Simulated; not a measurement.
# Nudged elastic band run: B9PdN9

input.yaml

```yaml
crystal:
  lattice:
    - [7.53, 0.0, 0.0]
    - [-3.765, 6.521171, 0.0]
    - [0.0, 0.0, 13.0]
  atoms:
    - { symbol: B, position: [0.00414597, -0.0043181, 0.08163552] }
    - { symbol: "N", position: [0.22631718, 0.10846139, 0.07723351] }
    - { symbol: B, position: [0.0041558, 0.33264118, 0.08153511] }
    - { symbol: "N", position: [0.22630227, 0.44201106, 0.07716913] }
    - { symbol: B, position: [0.00286417, 0.66351245, 0.07739459] }
    - { symbol: "N", position: [0.22516429, 0.77466367, 0.07812271] }
    - { symbol: B, position: [0.33631537, -0.00303627, 0.0773969] }
    - { symbol: "N", position: [0.55782432, 0.10845311, 0.0772412] }
    - { symbol: B, position: [0.33669906, 0.33042723, 0.07602955] }
    - { symbol: "N", position: [0.55850024, 0.44132718, 0.07457983] }
    - { symbol: B, position: [0.33631192, 0.66351603, 0.07734539] }
    - { symbol: "N", position: [0.55781668, 0.77352513, 0.07716972] }
    - { symbol: B, position: [0.66718758, -0.00432762, 0.08153917] }
    - { symbol: "N", position: [0.89181885, 0.10801083, 0.07438985] }
    - { symbol: B, position: [0.66940182, 0.33042576, 0.07606101] }
    - { symbol: "N", position: [0.89137499, 0.4420036, 0.07723799] }
    - { symbol: B, position: [0.66940036, 0.66312844, 0.07602873] }
    - { symbol: "N", position: [0.89136649, 0.7735104, 0.07723093] }
    - { symbol: Pd, position: [0.89240274, 0.10738304, 0.23389035] }
basis:
  ecutwfc: 420.0
kpoints:
  mp_grid: { grid: [2, 2, 1] }
hamiltonian:
  xc: pbesol
scf:
  occupations: { method: gaussian, width: 0.05 }
  lower_state_search: "off"
neb:
  images: 7
  f_tol: 0.05
  initial_path: linear
  max_iterations: 6
  spring: { min: 2.0, max: 10.0 }
  final_atoms:
    - { symbol: B, position: [0.0027337, -0.00353821, 0.07602873] }
    - { symbol: "N", position: [0.22469983, 0.10684375, 0.07723093] }
    - { symbol: B, position: [0.00052092, 0.32900573, 0.08153917] }
    - { symbol: "N", position: [0.22515219, 0.44134418, 0.07438985] }
    - { symbol: B, position: [0.00273516, 0.66375911, 0.07606101] }
    - { symbol: "N", position: [0.22470833, 0.77533695, 0.07723799] }
    - { symbol: B, position: [0.33619751, -0.0031542, 0.07739459] }
    - { symbol: "N", position: [0.55849763, 0.10799702, 0.07812271] }
    - { symbol: B, position: [0.33747931, 0.32901525, 0.08163552] }
    - { symbol: "N", position: [0.55965052, 0.44179474, 0.07723351] }
    - { symbol: B, position: [0.33748914, 0.66597453, 0.08153511] }
    - { symbol: "N", position: [0.55963561, 0.77534441, 0.07716913] }
    - { symbol: B, position: [0.66964526, -0.00315062, 0.07734539] }
    - { symbol: "N", position: [0.89115002, 0.10685848, 0.07716972] }
    - { symbol: B, position: [0.66964871, 0.33029708, 0.0773969] }
    - { symbol: "N", position: [0.89115766, 0.44178646, 0.0772412] }
    - { symbol: B, position: [0.6700324, 0.66376058, 0.07602955] }
    - { symbol: "N", position: [0.89183358, 0.77466053, 0.07457983] }
    - { symbol: Pd, position: [1.22573608, 0.44071639, 0.23389035] }
  order_check: false
```

Launched with:

```bash
$ dft run input.yaml --threads 1 --pin off --max-ram 3072MiB --backend cpu --events-out ev --progress --plain --runs-dir out
```

Output, in part (warnings, iteration lines):

```
NEB end point (image 0): max|allowed force component| = 3.361e-3 eV/Å (the criterion of neb.relax_end_points is 1.000e-2)
NEB end point (image 8): max|allowed force component| = 3.362e-3 eV/Å (the criterion of neb.relax_end_points is 1.000e-2)
NEB iter   1: max|band force component| = 8.433e-1 eV/Å  barrier→ = 0.2733 eV  barrier← = 0.2733 eV  Δτ_max = 0.1472 Å  (76 SCF iters)
NEB iter   2: max|band force component| = 3.339e-1 eV/Å  barrier→ = 0.2462 eV  barrier← = 0.2462 eV  CI = image 4  Δτ_max = 0.0702 Å  (55 SCF iters)
NEB iter   3: max|band force component| = 1.131e-1 eV/Å  barrier→ = 0.2376 eV  barrier← = 0.2376 eV  CI = image 4  Δτ_max = 0.0839 Å  (49 SCF iters)
NEB iter   4: max|band force component| = 9.285e-2 eV/Å  barrier→ = 0.2334 eV  barrier← = 0.2334 eV  CI = image 4  Δτ_max = 0.1414 Å  (47 SCF iters)
NEB iter   5: max|band force component| = 1.191e-1 eV/Å  barrier→ = 0.2297 eV  barrier← = 0.2297 eV  CI = image 4  Δτ_max = 0.0708 Å  (53 SCF iters)
NEB iter   6: max|band force component| = 7.205e-2 eV/Å  barrier→ = 0.2278 eV  barrier← = 0.2278 eV  CI = image 4  Δτ_max = 0.0660 Å  (49 SCF iters)
Error: NEB band did not converge after 6 iterations: max|band force component| = 7.20e-2 eV/Å (threshold 5.0e-2); raise `neb.max_iterations` in a new run, which can start from the last band evaluated (`neb.initial_path`, with `crystal.atoms` and `neb.final_atoms` set to its first and last images), …
```

It did not converge within its limit. The band didn't meet its force threshold, so its energies are provisional: the largest band force was still 0.07 eV/Å, and over the last iterations the top stayed at 0.23 eV. Limits of this set-up: slab without dipole correction.

Final band (atoms are numbered from 1 in the order of the input):

```csv
image,path coordinate (Å),energy (eV),B1–Pd19 (Å),B13–Pd19 (Å),N14–Pd19 (Å)
0,0.00,0.000,2.46,2.47,2.07
1,0.54,0.060,2.40,2.85,2.12
2,0.85,0.143,2.42,3.06,2.19
3,1.09,0.204,2.48,3.23,2.28
4,1.30,0.228,2.57,3.39,2.39
5,1.52,0.204,2.72,3.56,2.54
6,1.76,0.143,2.91,3.75,2.71
7,2.07,0.060,3.16,3.98,2.91
8,2.61,0.000,3.55,4.34,3.24
```

The run took 13 min on 1 thread of Intel(R) Xeon(R) Processor @ 2.50GHz (Skylake/Cascade Lake), with other jobs on the host, peak memory 1.2 GiB.
